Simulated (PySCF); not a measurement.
## NMR parameters of In(NH2tBu)H3

In(NH2tBu)H3, C4H14InN, point group C1.

Bonds: In1-N2, N2-C3, C3-C4, C3-C5, C3-C6. In1 carries H18, H19, H20; N2 carries H7, H8; C4 carries H9, H10, H11; C5 carries H12, H13, H14; C6 carries H15, H16, H17.

GIAO calculations in PySCF 2.14.0 with density-fitted response routines on the PBE0-D3(BJ)/def2-SVP structure: isolated species, scalar relativity only through the core potential, equivalent atoms averaged; basis pcSseg-1 (def2-TZVP on In).

(1) Give the isotropic shieldings (ppm) with KT2, PBE0.

(2) And the chemical shifts, against references computed in the same way?

(3) Which part of the shielding of N2 depends on the functional?

Results:

(1) 
```json
{"atoms": "N2", "environment": "nitrogen bonded to C, In, 2 H", "KT2": "181.4", "PBE0": "186.8"}
{"atoms": "C3", "environment": "carbon bonded to 3 C, N", "KT2": "131.6", "PBE0": "135.7"}
{"atoms": "C4/C5/C6", "environment": "carbon bonded to C, 3 H", "KT2": "151.1", "PBE0": "152.4"}
{"atoms": "H18/H19/H20", "environment": "hydrogen on a In bonded to N", "KT2": "26.03", "PBE0": "26.35"}
{"atoms": "H7/H8", "environment": "hydrogen on a nitrogen bonded to C, In", "KT2": "29.64", "PBE0": "29.93"}
{"atoms": "H9/H10/H11/H12/H13/H14/H15/H16/H17", "environment": "hydrogen on a carbon bonded to C", "KT2": "29.87", "PBE0": "30.01"}
{"atoms": "HOMO–LUMO gap (eV)", "environment": "–", "KT2": "5.10", "PBE0": "7.09"}
```

(2) 
```tsv
atoms	nucleus, reference	KT2	PBE0
N2	¹⁵N, NH3	82.9	78.9
C3	¹³C, TMS	51.6	48.7
C4/C5/C6	¹³C, TMS	32.1	32.0
H18/H19/H20	¹H, TMS	5.15	4.92
H7/H8	¹H, TMS	1.54	1.33
H9/H10/H11/H12/H13/H14/H15/H16/H17	¹H, TMS	1.31	1.25
```

(3) Diamagnetic: KT2 318, PBE0 320 ppm; paramagnetic: KT2 -137, PBE0 -133 ppm.

In is described by an effective core potential, so it has no shielding of its own here; spin–orbit effects on the atoms bonded to it, which can be large, are absent, and the values of these neighbours are rough. Experimental scales use liquid or dissolved standards, which lie at an offset from isolated NH3 (liquid NH3: subtract about 20 ppm).

Wall times with 20 atoms in the input: PBE0/pcSseg-1 In:def2-TZVP NMR shielding, 47 s; KT2/pcSseg-1 In:def2-TZVP NMR shielding, 54 s. They ran on one thread of Arm Neoverse V1. The times give a sense of scale, and aren't a controlled comparison. The hosts were shared with other jobs.
